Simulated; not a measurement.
```yaml
crystal:
  periodic: [false, false, false]
  atoms:
    - {symbol: B, position_ang: [-0.874742, 1.468598, 0.392525]}
    - {symbol: Ge, position_ang: [0.601256, 0.399706, -0.042822]}
    - {symbol: F, position_ang: [1.707635, 0.456460, 1.140599]}
    - {symbol: Ga, position_ang: [0.089437, -1.783810, -0.371441]}
    - {symbol: H, position_ang: [-1.652067, 1.627359, -0.368740]}
    - {symbol: H, position_ang: [1.344302, 0.886289, -1.187709]}
    - {symbol: H, position_ang: [1.294302, 0.886289, -1.187709]}
    - {symbol: H, position_ang: [-0.774536, -2.138755, -1.474380]}
    - {symbol: H, position_ang: [0.622463, -2.791966, 0.510222]}
basis:
  gaussian: {orbitals: STO-3G}
total_charge: 1
magnetization: {spin_polarized: true, initial_magnetization: 1}
hamiltonian: {xc: {name: BLYP}, dispersion: d4}
output: {forces: true}
```

```sh
$ dft run in.yaml --threads 4 --pin off --events-out ev --progress --plain --max-ram 10444MiB
```

It prints (some lines left out):

```
Functional definition: BLYP
566 factors; integrals over basis functions are off by at most 7.2e-5 eV
mean field evaluation 1: about -109496.2542 eV, gradient 2.6e2 eV
mean field evaluation 2: about -110202.1036 eV, gradient 1.3e2 eV
mean field evaluation 4: about -110735.1919 eV, gradient 5.4e1 eV
mean field evaluation 8: about -110735.1919 eV, gradient 5.4e1 eV
mean field evaluation 16: about -110789.5818 eV, gradient 7.3e-1 eV
mean field evaluation 32: about -110789.5398 eV, gradient 5.2e-4 eV
mean field -110789.53978704 eV, -4071.4404913263 hartree, gradient 3.8e-8 eV, S^2 1.003336; 10 other end points of the search recorded, 0 dependent functions left out
reference -110789.54005382 eV, -4071.4405011305 hartree; 41, 40 occupied and 10, 11 virtual orbitals, 566 factors
Total energy: -110789.94588549 eV, -4071.4554151691 hartree
Atom 0 at    -0.874742     1.468598     0.392525 Å, force     2.690893    -1.813210     0.254856 eV/Å
Atom 1 at     0.601256     0.399706    -0.042822 Å, force    -9.086833    -5.160539     7.653592 eV/Å
Atom 2 at     1.707635     0.456460     1.140599 Å, force     2.720904     0.401118     1.760109 eV/Å
Atom 3 at     0.089437    -1.783810    -0.371441 Å, force    -0.189629     0.527949    -0.373549 eV/Å
Atom 4 at    -1.652067     1.627359    -0.368740 Å, force    -2.635015     1.204045    -1.502037 eV/Å
Atom 5 at     1.344302     0.886289    -1.187709 Å, force  5751.877888    10.683428   -24.694177 eV/Å
Atom 6 at     1.294302     0.886289    -1.187709 Å, force -5745.722023    -7.213524    16.628217 eV/Å
Atom 7 at    -0.774536    -2.138755    -1.474380 Å, force     0.809039     0.335338     1.058432 eV/Å
Atom 8 at     0.622463    -2.791966     0.510222 Å, force    -0.465224     1.035395    -0.785443 eV/Å
Dipole moment:     0.046791     0.493068    -0.135860 e Å
```

(1) Something in this input is off. What?

Results:

(1) One atom was put on top of another. Self-consistency was reached. The result belongs to that input, not to the molecule as meant.
